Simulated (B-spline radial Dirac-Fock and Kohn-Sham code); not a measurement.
**Pa³⁺: N5-O23O23 lines in intermediate coupling**

System: protactinium as Pa³⁺ in the configuration [Rn] 5f2.

Level of theory: multi-electron Dirac-Fock with separately optimised hole states, Breit and Lamb-shift corrections added in first order; an atomic code on a B-spline grid. The two-hole levels come from diagonalising the Coulomb interaction among the jj configurations; intensities are independent-particle Coulomb rates. Kinetic energies are from the vacuum level. Correlation energy is missing from these numbers. Open outer shells are spectators and are not coupled to the holes.

```tsv
kinetic energy (eV)	J	leading jj holes (weight)	leading LS term (weight)	intensity (%)
162.7	0	O2O2 (1.00)	³P0 (0.62)	5.1
214.4	2	O2O3 (1.00)	¹D2 (0.70)	72.2
217.1	1	O2O3 (1.00)	³P1 (1.00)	1.8
261.4	0	O3O3 (1.00)	¹S0 (0.62)	0.8
266.6	2	O3O3 (1.00)	³P2 (0.70)	20.1
```

The strongest line, by its leading LS label ¹D2, lies at 214.4 eV. The mean weight of the leading component is 1.00 in jj and 0.73 in LS coupling, so jj labels describe these levels better.

Values without a named source are computed, but for edge energies of neutral atoms, which are taken from tables.
